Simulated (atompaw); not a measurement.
## Nb (Z = 41) PAW (atompaw): all-electron and pseudo phase curves

| Item | Value |
| --- | --- |
| Element | Nb (Z = 41) |
| Generator | atompaw 4.2.0.5 |
| Type | PAW |
| Functional | PBE |
| Relativity | scalar-relativistic |
| Frozen core | [Ar] 3d10 |
| Valence charge | 13 |
| Reference configuration | 4s2 4p6 4d4 5s0 5p0 (charge +1) |
| Partial waves | 4s (bound): rc 1.65 bohr; 5s (bound, empty): rc 2.35 bohr; 4p (bound): rc 2.00 bohr; 5p (bound, empty): rc 2.35 bohr; 4d (bound): rc 2.35 bohr; 4d channel at 1.1 Ry: rc 2.25 bohr |
| Local potential | troulliermartins scheme with l = 3 at 0 Ry, radius 2.15 bohr |
| Core correction | smooth core density matched at 1.60 bohr |
| Augmentation charge | besselshape compensation charge, radius 2.05 bohr; PAW radius 2.35 bohr; waves and projectors: custom polynom2 7 10 vanderbiltortho |

The phase is arctan(r·u′/u) with u = r·R(r), unwrapped; energies in Ry, scanned from -7 to 5 Ry. A pole is an energy at which the radial function vanishes at the test radius. The pseudo phase is shifted by a multiple of π to meet the all-electron one at the reference energy, and phase errors are pseudo minus all-electron; the curves can meet again beyond the range given. Levels narrower than the energy grid can be missing from the lists of poles.

```
channel  radius (bohr)  reference energy (Ry)  poles, all-electron  poles, pseudo  unbroken range about the reference energy with phases within 0.05 rad  phase error 1 Ry above the reference energy (rad)
      s           2.36                  -0.69          -4.63, 4.05    -4.63, 2.65                                                              below 0.6                                             -0.040
      p           2.36                  -0.42                -2.73    -2.73, 3.68                                                              below 0.8                                             -0.020
      d           2.36                  -0.68                 0.26           0.26                                                        the whole range                                             +0.000
```

Phases in the s channel:

```json
{"E (Ry)": "-7.00", "all-electron": "1.374", "pseudo": "1.372"}
{"E (Ry)": "-6.76", "all-electron": "1.367", "pseudo": "1.365"}
{"E (Ry)": "-6.52", "all-electron": "1.359", "pseudo": "1.357"}
{"E (Ry)": "-6.28", "all-electron": "1.349", "pseudo": "1.347"}
{"E (Ry)": "-6.04", "all-electron": "1.337", "pseudo": "1.335"}
{"E (Ry)": "-5.80", "all-electron": "1.320", "pseudo": "1.317"}
{"E (Ry)": "-5.56", "all-electron": "1.294", "pseudo": "1.291"}
{"E (Ry)": "-5.32", "all-electron": "1.246", "pseudo": "1.242"}
{"E (Ry)": "-5.08", "all-electron": "1.099", "pseudo": "1.094"}
{"E (Ry)": "-4.84", "all-electron": "-0.817", "pseudo": "-0.820"}
{"E (Ry)": "-4.60", "all-electron": "-1.597", "pseudo": "-1.597"}
{"E (Ry)": "-4.36", "all-electron": "-1.693", "pseudo": "-1.695"}
{"E (Ry)": "-4.12", "all-electron": "-1.735", "pseudo": "-1.737"}
{"E (Ry)": "-3.88", "all-electron": "-1.761", "pseudo": "-1.763"}
{"E (Ry)": "-3.64", "all-electron": "-1.782", "pseudo": "-1.784"}
{"E (Ry)": "-3.40", "all-electron": "-1.801", "pseudo": "-1.803"}
{"E (Ry)": "-3.16", "all-electron": "-1.819", "pseudo": "-1.821"}
{"E (Ry)": "-2.92", "all-electron": "-1.838", "pseudo": "-1.840"}
{"E (Ry)": "-2.68", "all-electron": "-1.858", "pseudo": "-1.861"}
{"E (Ry)": "-2.44", "all-electron": "-1.881", "pseudo": "-1.883"}
{"E (Ry)": "-2.20", "all-electron": "-1.906", "pseudo": "-1.909"}
{"E (Ry)": "-1.96", "all-electron": "-1.937", "pseudo": "-1.939"}
{"E (Ry)": "-1.72", "all-electron": "-1.974", "pseudo": "-1.976"}
{"E (Ry)": "-1.48", "all-electron": "-2.019", "pseudo": "-2.021"}
{"E (Ry)": "-1.24", "all-electron": "-2.078", "pseudo": "-2.079"}
{"E (Ry)": "-1.00", "all-electron": "-2.156", "pseudo": "-2.157"}
{"E (Ry)": "-0.76", "all-electron": "-2.264", "pseudo": "-2.264"}
{"E (Ry)": "-0.52", "all-electron": "-2.420", "pseudo": "-2.420"}
{"E (Ry)": "-0.28", "all-electron": "-2.650", "pseudo": "-2.654"}
{"E (Ry)": "-0.04", "all-electron": "-2.978", "pseudo": "-2.993"}
{"E (Ry)": "0.20", "all-electron": "-3.374", "pseudo": "-3.407"}
{"E (Ry)": "0.44", "all-electron": "-3.735", "pseudo": "-3.782"}
{"E (Ry)": "0.68", "all-electron": "-4.000", "pseudo": "-4.052"}
{"E (Ry)": "0.92", "all-electron": "-4.180", "pseudo": "-4.234"}
{"E (Ry)": "1.16", "all-electron": "-4.303", "pseudo": "-4.358"}
{"E (Ry)": "1.40", "all-electron": "-4.391", "pseudo": "-4.448"}
{"E (Ry)": "1.64", "all-electron": "-4.456", "pseudo": "-4.517"}
{"E (Ry)": "1.88", "all-electron": "-4.506", "pseudo": "-4.573"}
{"E (Ry)": "2.12", "all-electron": "-4.546", "pseudo": "-4.620"}
{"E (Ry)": "2.36", "all-electron": "-4.578", "pseudo": "-4.662"}
{"E (Ry)": "2.60", "all-electron": "-4.606", "pseudo": "-4.704"}
{"E (Ry)": "2.84", "all-electron": "-4.629", "pseudo": "-4.747"}
{"E (Ry)": "3.08", "all-electron": "-4.649", "pseudo": "-4.796"}
{"E (Ry)": "3.32", "all-electron": "-4.667", "pseudo": "-4.859"}
{"E (Ry)": "3.56", "all-electron": "-4.683", "pseudo": "-4.955"}
{"E (Ry)": "3.80", "all-electron": "-4.698", "pseudo": "-5.135"}
{"E (Ry)": "4.04", "all-electron": "-4.712", "pseudo": "-5.604"}
{"E (Ry)": "4.28", "all-electron": "-4.725", "pseudo": "-6.682"}
{"E (Ry)": "4.52", "all-electron": "-4.737", "pseudo": "-7.288"}
{"E (Ry)": "4.76", "all-electron": "-4.750", "pseudo": "-7.503"}
{"E (Ry)": "5.00", "all-electron": "-4.761", "pseudo": "-7.605"}
```

Run time: the atompaw run behind this took 5 s of wall time on one thread (processor not recorded).
